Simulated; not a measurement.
The numbers below are computed, except where a source is named.
Species: O3+. Configuration: 1s1.5 2s2 2p1 3s0.5 (fractional occupations, a model configuration).

Level of theory: scalar-relativistic Kohn-Sham, Wu-Cohen GGA, spin-polarised, spherical densities, finite nucleus; open shells are filled with parallel spins first; Fermi nuclear charge, rms radius 2.6991 fm (a radial shooting solver on a logarithmic mesh with Libxc functionals).

Energy parts (hartree):
| part | energy |
|---|---|
| total | -60.49172 |
| kinetic | 60.47595 |
| electron-nucleus | -132.91090 |
| Hartree | 17.44273 |
| exchange-correlation | -5.49949 |

Orbitals (lengths in bohr, moments of r in powers of bohr; r(90%) holds 90 % of the orbital's charge):
| orbital | occ. | eigenvalue (hartree) | <r^2> | r(90%) |
|---|---|---|---|---|
| 1s up | 1 | -23.37476 | 0.05106 | 0.348 |
| 1s down | 0.5 | -22.80496 | 0.05169 | 0.350 |
| 2s up | 1 | -3.32884 | 0.9991 | 1.43 |
| 2s down | 1 | -3.18030 | 1.034 | 1.45 |
| 2p up | 1 | -2.84216 | 0.8609 | 1.37 |
| 2p down | 0 | -2.67080 | 0.9121 | 1.41 |
| 3s up | 0.5 | -1.03759 | 7.266 | 3.68 |

The highest occupied level is 3s up at -28.234 eV. The configuration is held as typed, so some empty levels lie below it. The density falls to 0.001 e/bohr^3 at r = 3.29 bohr.

The calculation behind this took 0.11 s of wall time on one thread (processor not recorded).
